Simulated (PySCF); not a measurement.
Al2Cl6, singlet, geometry from GFN2-xTB (such geometries of metal compounds can be far from the true shape); PySCF with M06/STO-3G.

Input for PySCF:
```python
from pyscf import gto, scf, dft

mol = gto.Mole()
mol.atom = '''
    Al    1.624328   -0.000840    0.002051
    Al   -1.624328    0.000840   -0.002051
    Cl    0.000802    1.553454    0.000693
    Cl    2.468503   -0.002098    1.844368
    Cl    2.473155   -0.000457   -1.838127
    Cl   -0.000802   -1.553454   -0.000693
    Cl   -2.473155    0.000457    1.838127
    Cl   -2.468503    0.002098   -1.844368
'''
mol.basis = 'sto-3g'
mol.charge = 0
mol.spin = 0
mol.verbose = 4
mol.build()

mf = dft.RKS(mol)
mf.xc = 'm06'
mf.kernel()
```

What the program printed (banner, timings and long lists left out):

```
PySCF version 2.14.0

[INPUT] verbose = 4
[INPUT] num. atoms = 8
[INPUT] num. electrons = 128
[INPUT] charge = 0
[INPUT] spin (= nelec alpha-beta = 2S) = 0
[INPUT] symmetry False subgroup None
[INPUT] Mole.unit = angstrom
[INPUT] Symbol           X                Y                Z      unit          X                Y                Z       unit  Magmom
[INPUT]  1 Al     1.624328000000  -0.000840000000   0.002051000000 AA    3.069535056463  -0.001587369945   0.003875828281 Bohr   0.0
[INPUT]  2 Al    -1.624328000000   0.000840000000  -0.002051000000 AA   -3.069535056463   0.001587369945  -0.003875828281 Bohr   0.0
[INPUT]  3 Cl     0.000802000000   1.553454000000   0.000693000000 AA    0.001515560352   2.935602607110   0.001309580204 Bohr   0.0
[INPUT]  4 Cl     2.468503000000  -0.002098000000   1.844368000000 AA    4.664794607667  -0.003964645409   3.485350392912 Bohr   0.0
[INPUT]  5 Cl     2.473155000000  -0.000457000000  -1.838127000000 AA    4.673585613599  -0.000863604839  -3.473556612168 Bohr   0.0
[INPUT]  6 Cl    -0.000802000000  -1.553454000000  -0.000693000000 AA   -0.001515560352  -2.935602607110  -0.001309580204 Bohr   0.0
[INPUT]  7 Cl    -2.473155000000   0.000457000000   1.838127000000 AA   -4.673585613599   0.000863604839   3.473556612168 Bohr   0.0
[INPUT]  8 Cl    -2.468503000000   0.002098000000  -1.844368000000 AA   -4.664794607667   0.003964645409  -3.485350392912 Bohr   0.0

nuclear repulsion = 1169.02425848178
number of shells = 40
number of NR pGTOs = 216
number of NR cGTOs = 72
basis = sto-3g
ecp = {}

******** <class 'pyscf.dft.rks.RKS'> ********
method = RKS
initial guess = minao
damping factor = 0
level_shift factor = 0
DIIS = <class 'pyscf.scf.diis.CDIIS'>
diis_start_cycle = 1
diis_space = 8
diis_damp = 0
SCF conv_tol = 1e-09
SCF conv_tol_grad = None
SCF max_cycles = 50
direct_scf = True
direct_scf_tol = 1e-13
XC library pyscf.dft.libxc version 7.1.2
    S. Lehtola, C. Steigemann, M. J. T. Oliveira, and M. A. L. Marques,  SoftwareX 7, 1–5 (2018)
XC functionals = m06
    Y. Zhao and D. G. Truhlar,  Theor. Chem. Acc. 120, 215 (2008)
    Y. Zhao and D. G. Truhlar,  Theor. Chem. Acc. 120, 215 (2008)
radial grids:
    Treutler-Ahlrichs [JCP 102, 346 (1995); DOI:10.1063/1.469408] (M4) radial grids

becke partition: Becke, JCP 88, 2547 (1988); DOI:10.1063/1.454033
pruning grids: <function nwchem_prune>
grids dens level: 3
symmetrized grids: False
atomic radii adjust function: <function treutler_atomic_radii_adjust>
small_rho_cutoff = 0
Set gradient conv threshold to 3.16228e-05
Initial guess from minao.
tot grids = 151640
init E= -3209.22416440684
  HOMO = -0.535985071002019  LUMO = -0.106406398775486  gap/eV = 11.68943
cycle= 1 E= -3210.13874169039  delta_E= -0.915  |g|= 0.637  |ddm|= 3.52
  HOMO = -0.263865355712118  LUMO = -0.00217899643784905  gap/eV = 7.12085
cycle= 2 E= -3210.19149247715  delta_E= -0.0528  |g|= 0.579  |ddm|= 2.45
  HOMO = -0.280884447436777  LUMO = 0.0652230613921052  gap/eV = 9.41807
cycle= 3 E= -3210.31941546843  delta_E= -0.128  |g|= 0.0212  |ddm|= 1.15
  HOMO = -0.27903987110419  LUMO = 0.0626433437860678  gap/eV = 9.29767
cycle= 4 E= -3210.31963817428  delta_E= -0.000223  |g|= 0.00368  |ddm|= 0.0654
  HOMO = -0.279884782083634  LUMO = 0.0627951976994736  gap/eV = 9.32480
cycle= 5 E= -3210.3196450205  delta_E= -6.85e-06  |g|= 0.000613  |ddm|= 0.0109
  HOMO = -0.279818765097397  LUMO = 0.0628428646257622  gap/eV = 9.32430
cycle= 6 E= -3210.31964522985  delta_E= -2.09e-07  |g|= 1.49e-05  |ddm|= 0.00158
  HOMO = -0.279817178448546  LUMO = 0.0628403255015738  gap/eV = 9.32419
cycle= 7 E= -3210.31964522999  delta_E= -1.41e-10  |g|= 6.1e-07  |ddm|= 5.26e-05
  HOMO = -0.279817047972042  LUMO = 0.0628403853712734  gap/eV = 9.32418
Extra cycle  E= -3210.31964523  delta_E= -1.27e-11  |g|= 1.82e-07  |ddm|= 2.36e-06
converged SCF energy = -3210.31964523
```
